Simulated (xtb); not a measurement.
xtb input:

```bash
xtb mol.xyz --gfn 1 --opt tight --chrg 1 --uhf 1
```
mol.xyz:
```
6

S     -0.00363453    -0.14274570    -1.42474196
H      0.98044135     0.77796694    -1.50922476
H     -0.97661241     0.79001560    -1.50559534
S      0.00497619     0.14272871     1.42473961
H      0.96571839    -0.80260516     1.50581212
H     -0.99101385    -0.76510562     1.50904562
```

Question: Predict the final energy.

Answer: -9.03631 Eh (GFN1-xTB).
